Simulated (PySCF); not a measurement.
## Computed vibrations of Lu(OCH3)3

Lu(OCH3)3 (singlet in the valence; each metal's 4f electrons, 14 of them, lie in its core potential, out of spins and levels). PySCF 2.14.0, RKS B3LYP, Lu lcecp-1-SVP with ECP60, O def2-SVP, C def2-SVP, H def2-SVP; non-relativistic Hamiltonian with scalar-relativistic core potentials where named; density fitting; no spin-orbit coupling. Central differences of gradients.

```xyz
16

Lu    0.0000    0.0000   -0.0048
O     2.0144    0.0044    0.0035
C     3.4015   -0.0005    0.0147
H     3.8211    0.2990   -0.9667
H     3.8106    0.7038    0.7668
H     3.8114   -1.0036    0.2497
O    -1.0110    1.7423    0.0035
C    -1.7003    2.9461    0.0147
H    -2.1694    3.1597   -0.9667
H    -2.5148    2.9482    0.7668
H    -1.0366    3.8025    0.2497
O    -1.0034   -1.7467    0.0035
C    -1.7012   -2.9455    0.0147
H    -1.6516   -3.4586   -0.9667
H    -1.2958   -3.6519    0.7668
H    -2.7748   -2.7990    0.2497
```

Run from Python with OMP_NUM_THREADS=4. Where DIIS fails, smearing, a level shift and second-order steps follow.
It took 3.8 min on 4 threads of Arm Neoverse V2 (shared host).

(1) What are the harmonic wavenumbers and infrared intensities?

(2) Is this a minimum?

An lcecp potential fixes the number of 4f electrons, so in runs with it no electron can move into or out of that shell.

Results:

(1) Modes are labelled in C3; negative numbers are unstable modes, those under 60 cm⁻¹ near the noise; a finer grid moves soft modes by up to 10 cm⁻¹.
```tsv
cm⁻¹	km/mol	symmetry
-34	–	a
-34	–	e
-34	–	e
28	3.5	a
52	0.2	e
52	0.2	e
104	0.0	a
160	0.0	e
160	0.0	e
184	33.5	e
184	33.5	e
204	104.4	a
430	0.0	a
441	106.8	e
441	106.8	e
1181	0.0	a
1182	18.3	e
1182	18.3	e
1184	0.7	e
1184	0.7	e
1184	3.2	a
1202	684.8	e
1202	684.8	e
1240	0.1	a
1470	0.0	a
1470	1.8	e
1470	1.8	e
1473	2.1	a
1473	0.4	e
1473	0.4	e
1477	57.7	e
1477	57.7	e
1482	0.0	a
2951	253.9	e
2951	253.9	e
2956	0.1	a
3015	0.2	a
3015	96.2	e
3015	96.2	e
3016	0.3	e
3016	0.3	e
3016	183.3	a
```

(2) Probably not: 3 unstable, though so soft as to be near the noise; the lowest moves the atoms so:
```
Lu   0.00  0.00  0.00
O    0.00 -0.01  0.00
C    0.00  0.00  0.01
H    0.00 -0.32 -0.08
H   -0.01  0.25 -0.21
H    0.00  0.08  0.34
O    0.01  0.00  0.00
C    0.00  0.00  0.01
H    0.27  0.16 -0.08
H   -0.21 -0.13 -0.21
H   -0.07 -0.04  0.34
O   -0.01  0.00  0.00
C    0.00  0.00  0.01
H   -0.27  0.15 -0.08
H    0.22 -0.12 -0.21
H    0.07 -0.04  0.34
```
